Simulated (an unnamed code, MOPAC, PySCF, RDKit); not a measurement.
Constitutional and geometric isomers with formula C2H10Si2. Gas-phase values, no solvent. One relaxed conformer stands for each flexible species; it need not be the lowest. Strings in code marks are SMILES.

Quantity: electronic energy of isomers of C2H10Si2 relative to `C[SiH](C)[SiH3]`, in kcal/mol. Semi-empirical values (MOPAC) are differences of heats of formation. Force-field values (RDKit) are differences of steric energies, which aren't made for comparing isomers with other bonds.

Level 1: frozen-core CCSD(T)/6-31g // PBE0-D3(BJ)/def2-TZVP (unnamed code)
Level 2: PBE-D3(BJ)/def2-TZVP // PBE0-D3(BJ)/def2-TZVP (PySCF)
Level 3: AM1 // PBE0-D3(BJ)/def2-TZVP (MOPAC)
Level 4: MMFF94, relaxed from the DFT geometry (RDKit)

```
species                                    level 2  level 3  level 4
-----------------------------------------  -------  -------  -------
`C[SiH2][SiH2]C` (C–Si–Si–C torsion 180°)     0.62    -0.35     0.88
`CC[SiH2][SiH3]` (C–C–Si–Si torsion 59°)      12.0     9.33     3.81
`[SiH3]CC[SiH3]` (Si–C–C–Si torsion 180°)     17.0    -2.13    -10.8
`CC([SiH3])[SiH3]`                            15.3    -1.05    -36.8
`C[SiH2]C[SiH3]` (C–Si–C–Si torsion 61°)      1.98    -14.8    -34.3
```

Question: What does level 1 give for each?

Answer: 
- `C[SiH2][SiH2]C` (C–Si–Si–C torsion 180°): 1.07
- `CC[SiH2][SiH3]` (C–C–Si–Si torsion 59°): 10.5
- `[SiH3]CC[SiH3]` (Si–C–C–Si torsion 180°): 19.2
- `CC([SiH3])[SiH3]`: 18.1
- `C[SiH2]C[SiH3]` (C–Si–C–Si torsion 61°): 6.54
